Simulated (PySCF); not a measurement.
## Level sweep

C₃H₁₂Si₂.
Numbering: `[CH3:1][CH2:2][CH2:3][SiH2:4][SiH3:5]` (hydrogens: H6, H7, H8 on C1; H9, H10 on C2; H11, H12 on C3; H13, H14 on Si4; H15, H16, H17 on Si5)

PySCF, dipoles from the SCF density, polarisabilities from static response with core orbitals frozen. One conformer (not necessarily the lowest) at the PBE0-D3(BJ)/def2-SVP geometry, without solvent, vibrations or thermal averaging.

The anisotropy is √(½[(α1 − α2)² + (α2 − α3)² + (α3 − α1)²]).

| level | μ (D) | α (Å³) | anisotropy (Å³) |
| --- | --- | --- | --- |
| LDA/def2-SVPD | 1.041 | 15.55 | 4.31 |
| PBE/def2-SVPD | 1.053 | 15.17 | 4.16 |
| B3LYP/def2-SVPD | 1.004 | 14.68 | 3.78 |
| PBE0/def2-SVPD | 1.023 | 14.61 | 3.79 |
| BHandHLYP/def2-SVPD | 0.970 | 14.14 | 3.44 |
| CAM-B3LYP/def2-SVPD | 0.968 | 14.44 | 3.55 |
| wB97X-D/def2-SVPD | 1.000 | 14.46 | 3.58 |
| LC-wPBE/def2-SVPD | 0.979 | 14.10 | 3.38 |
| HF/def2-SVPD | 0.972 | 13.55 | 3.01 |
| PBE0/6-31G* | 1.077 | 12.22 | 3.36 |
| PBE0/6-31+G* | 1.025 | 13.45 | 3.32 |
| PBE0/def2-SVP | 1.053 | 13.03 | 3.16 |
| PBE0/aug-cc-pVDZ | 1.032 | 14.92 | 3.88 |
| PBE0/def2-TZVP | 1.051 | 14.24 | 3.72 |

The dipole runs from 0.97 D (CAM-B3LYP/def2-SVPD) to 1.08 D (PBE0/6-31G*). No reference polarisability is at hand; against PBE0 in the largest diffuse basis at hand (aug-cc-pVDZ) the other PBE0 rows deviate by 6-31G* -18%, 6-31+G* -10%, def2-SVP -13%, def2-SVPD -2%, def2-TZVP -5%. In one basis (def2-SVPD) the functionals order the polarisability from HF (lowest) to LDA (highest), a spread of 15%. With PBE0 the polarisability is 13.16 Å³ without diffuse functions (mean of 6-31G*, def2-SVP and def2-TZVP) and 14.33 Å³ with them (mean of 6-31+G*, def2-SVPD and aug-cc-pVDZ).

Time and hardware: 14 timed runs behind this (inputs of 17 atoms) took 9.5 s to 2.2 min of wall time each (median 83 s), on one thread of Arm Neoverse N1 or Arm Neoverse V2. Among them: TDDFT PBE0/6-31G*, 9.5 s; TDDFT PBE0/6-31+G*, 26 s; TDDFT PBE0/aug-cc-pVDZ, 66 s; TDDFT wB97X-D/def2-SVPD, 93 s; TDDFT CAM-B3LYP/def2-SVPD, 1.7 min; TDDFT PBE/def2-SVPD, 2.2 min. Each time covers all that its run computed. The hosts were shared, so the times are rough.
